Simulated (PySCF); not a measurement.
Computed with PySCF with B3LYP-D3(BJ)/def2-TZVP // B3LYP-D3(BJ)/def2-SVP. Isolated molecules, 0 K electronic values unless said otherwise. One relaxed conformer stands for a flexible species; it need not be the lowest. B3LYP has the VWN-RPA correlation part, as in Gaussian. Delta-SCF ions had no search for a lower state. Excitations are Tamm–Dancoff values on a coarser integration grid. The basis has no diffuse functions, so Rydberg states are missing or too high.

Reference species (SMILES): `Bc1ccc2ncccc2c1` (neutral, multiplicity 1).

```json
{
 "T1 excitation (TDA)": "2.83 eV",
 "vertical ionisation energy (Delta-SCF)": "8.64 eV"
}
```

Changed species: `Bc1cccc2cccnc12`.

**Question.** What does the change do to the T1 excitation (TDA) and vertical ionisation energy (Delta-SCF)?

**Answer.** the T1 excitation (TDA) increases by 0.03 eV, to 2.86 eV; the vertical ionisation energy (Delta-SCF) rises by 0.04 eV, to 8.68 eV.
